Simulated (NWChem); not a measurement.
|  | SMILES | formula | geometry optimised at |
|---|---|---|---|
| A | [Se](Cl)Cl | SeCl2 | PBE0/def2-SVP |
| B | [Cl][Ca][Cl] | CaCl2 | PBE0/def2-SVP |
| C | [Se](Cl)N | NH2SeCl | PBE0/def2-SVP |
| D | [Be]([Cl])[Cl] | BeCl2 | PBE0/def2-SVP |

Problem. Rank by lowest singlet excitation energy, lowest first, as NWChem gives it at B3LYP/def2-SVPD, TDA. Flexible species stand in one conformer each, which need not be the lowest.

Solution. A (2.59 eV), C (3.15 eV), B (4.67 eV), D (7.48 eV)
